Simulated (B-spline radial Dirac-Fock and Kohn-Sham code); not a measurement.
## Elastic scattering of 865 eV electrons by neutral polonium

Calculated with a B-spline atomic structure program, using relativistic (Dirac) partial waves in the static field of the Dirac-Fock atom with Furness-McCarthy exchange, without polarisation or absorption potentials.

```tsv
θ (°)	dσ/dΩ (a₀²/sr)	Sherman function
0	178	0.000
10	24.0	-0.002
20	3.01	-0.006
30	1.01	0.028
40	0.616	0.047
50	0.285	-0.010
60	0.0925	-0.226
70	0.163	-0.027
80	0.264	0.094
90	0.166	0.195
100	0.0138	0.666
110	0.0783	-0.300
120	0.308	-0.126
130	0.372	-0.083
140	0.165	-0.090
150	0.0240	-0.259
160	0.304	-0.020
170	0.861	-0.006
180	1.15	0.000
```

The total elastic cross section is 12.4 a₀², the first transport cross section 2.86 a₀² and the second, weighted with (3/2) sin²θ, 2.94 a₀². The mean deflection is ⟨1 − cos θ⟩ = 0.232, and 9.7 % of the collisions scatter beyond 90°.

On this grid of angles the cross section has minima near 60°, 100°, 150°, from interference among the few low partial waves with large phase shifts.

Phase shifts modulo π (rad) for κ = −1 to −5: -1.375, -0.415, 0.587, 1.539, -0.361.
